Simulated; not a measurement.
Reaction (ligand exchange at the Hf–N bond): `[NH2][Hf]([F])([F])[F]` + `OCC(F)(F)F` → `FC(F)(F)C[O][Hf]([F])([F])[F]` + NH₃

Gas-phase electronic energies from the program, PBE0-D4/def2-TZVP geometries. CCSD(T)/CBS is the MP2 limit (def2-TZVPP, def2-QZVPP) plus CCSD(T) − MP2 in def2-TZVPP, frozen cores. This one scheme is used for every species. Functionals use def2-TZVPP. B3LYP here is the variant with VWN-RPA as its local correlation; programs differ in this. HSE06 is defined as in plane-wave codes. Elements past krypton have def2 core potentials. For Hf outer-core shells are correlated without core-valence functions, which leaves a few kJ/mol of doubt a bond. One conformer a species, not always the lowest.

`[NH2][Hf]([F])([F])[F]`:

```xyz
7

N    -0.321    0.909   -0.787
Hf    0.201   -0.553    0.501
F     2.104   -0.690    0.538
F    -0.552   -0.108    2.193
F    -0.469   -2.229   -0.122
H    -1.000    1.634   -0.600
H     0.038    1.036   -1.723
```

`OCC(F)(F)F`:

```xyz
9

O     0.904   -1.299   -0.326
C     0.672    0.072   -0.224
C    -0.665    0.381    0.417
F    -0.754   -0.079    1.664
F    -1.668   -0.175   -0.285
F    -0.876    1.701    0.448
H     0.243   -1.683   -0.910
H     1.452    0.496    0.410
H     0.692    0.587   -1.193
```

`FC(F)(F)C[O][Hf]([F])([F])[F]`:

```xyz
12

F    -1.774   -1.127    0.672
C    -1.567    0.175    0.890
F    -2.753    0.754    1.094
F    -0.854    0.281    2.016
C    -0.864    0.833   -0.281
O     0.363    0.249   -0.508
Hf    2.011   -0.713   -0.631
F     3.002   -0.540    0.985
F     1.679   -2.555   -0.974
F     3.031    0.012   -2.066
H    -0.757    1.897   -0.043
H    -1.517    0.733   -1.154
```

NH₃:

```xyz
4

N    -0.210    0.104    0.157
H     0.071   -0.817    0.470
H    -0.475    0.019   -0.817
H     0.614    0.693    0.190
```

```csv
level,ΔE (kJ/mol),difference from CCSD(T)/CBS
LDA (SPW92),-67.2,6.5
PBE-D4,-69.5,4.2
revPBE-D4,-70.2,3.5
BLYP-D4,-75.0,-1.3
r2SCAN-D4,-72.9,0.8
B97M-V,-76.9,-3.2
PBE0-D4,-70.1,3.6
B3LYP-D4,-75.2,-1.5
r2SCAN0-D4,-72.2,1.5
HSE06-D4,-69.9,3.8
ωB97X-V,-73.6,0.1
ωB97M-V,-72.1,1.6
B2PLYP,-74.7,-1.0
PBE-QIDH,-72.6,1.1
PBE,-67.0,6.7
revPBE,-66.6,7.1
BLYP,-70.8,2.9
r2SCAN,-71.8,1.9
PBE0,-67.6,6.1
B3LYP,-71.4,2.3
r2SCANh,-71.4,2.3
r2SCAN0,-70.8,2.9
HSE06,-67.4,6.3
BHLYP,-73.3,0.4
CAM-B3LYP,-73.4,0.3
LC-ωPBE,-71.6,2.1
HF/def2-SVP,-81.6,-7.9
MP2/def2-SVP,-86.9,-13.2
CCSD/def2-SVP,-86.0,-12.3
CCSD(T)/def2-SVP,-86.7,-13.0
HF/def2-TZVPP,-76.2,-2.5
MP2/def2-TZVPP,-77.4,-3.7
SCS-MP2/def2-TZVPP,-77.4,-3.7
CCSD/def2-TZVPP,-75.6,-1.9
CCSD(T)/def2-TZVPP,-76.2,-2.5
HF/def2-QZVPP,-77.3,-3.6
MP2/def2-QZVPP,-76.3,-2.6
SCS-MP2/def2-QZVPP,-76.2,-2.5
HF/CBS(def2),-77.4,-3.7
MP2/CBS(def2),-74.9,-1.2
CCSD(T)/CBS,-73.7,0
```

Largest T1 diagnostic among the species: 0.016.

The D4 term adds −3.8 kJ/mol with B3LYP and −2.5 kJ/mol with PBE0; it sums over pairs of atoms, weighted by their polarisabilities, and B3LYP, whose exchange is more repulsive, gets the larger term. At CCSD(T), def2-SVP lies −13.0 kJ/mol from the extrapolated value and def2-TZVPP −2.5 kJ/mol. Leaving LDA and LC-ωPBE aside and taking each functional with its dispersion term where it has one, the values, not all of them listed here, spread over 7.7 kJ/mol, from BHLYP-D4 to PBE-D4.

CCSD(T)/CBS has its own doubt, a few kJ/mol and more with outer-core shells, so smaller differences from it don't rank the levels.

Wall times of runs on species here (4 to 12 atoms): BLYP-D4/def2-TZVPP single point (4 runs), 0.46 to 3.1 s each on 2 to 4 threads, plus one NVIDIA H100 GPU for one of the runs; PBE0-D4/def2-TZVPP single point (4 runs), 0.46 to 3.8 s each on 2 to 4 threads, plus one NVIDIA H100 GPU for one of the runs; r2SCAN0-D4/def2-TZVPP single point (4 runs), 0.86 to 4.8 s each on 2 to 4 threads, plus one NVIDIA H100 GPU for one of the runs; r2SCAN-D4/def2-TZVPP single point (4 runs), 1.2 to 4.5 s each on 2 to 4 threads, plus one NVIDIA H100 GPU for one of the runs; CCSD(T)/def2-QZVPP single point, 10 s on 2 threads; PBE0-D4/def2-TZVP vibrational analysis (4 runs), 7.5 s to 2.6 min each on 2 to 4 threads, plus one NVIDIA H100 GPU for one of the runs. They ran on various AMD EPYC and Arm Neoverse processors. The hosts and some GPUs were shared, so the times are rough. The program was a development build.
